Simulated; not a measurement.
Input for the program:
Input:
```yaml
crystal:
  periodic: [false, false, false]
  atoms:
    - {symbol: C, position_ang: [-1.20759453, 0.12774977, -0.21719382]}
    - {symbol: C, position_ang: [0.12535459, 0.26959875, 0.46244766]}
    - {symbol: C, position_ang: [1.26525009, -0.39375363, -0.15227048]}
    - {symbol: H, position_ang: [-1.68982641, -0.88261753, -0.14525583]}
    - {symbol: H, position_ang: [-1.94466203, 0.83698572, 0.19348954]}
    - {symbol: H, position_ang: [-1.11133728, 0.33797787, -1.28829975]}
    - {symbol: H, position_ang: [0.05180971, 0.11466891, 1.55346659]}
    - {symbol: H, position_ang: [1.37231633, -0.21006234, -1.23402640]}
    - {symbol: H, position_ang: [2.22363882, -0.21852194, 0.36272571]}
basis:
  gaussian:
    orbitals: aug-pcseg-1.json
hamiltonian:
  xc: blyp
total_charge: -1
magnetization: {spin_polarized: true, initial_magnetization: 1}
```
The basis file holds aug-pcseg-1 in the JSON format of the Basis Set Exchange.

Q: Give the <S^2> at the level BLYP/aug-pcseg-1.

A: 0.751

Q: Give the total energy at the level BLYP/aug-pcseg-1.

A: -117.769128 Ha

Q: What is the computed number of basis functions (BLYP/aug-pcseg-1)?

A: 123

A gas-phase anion may not be bound at this level; its values then depend on the basis.
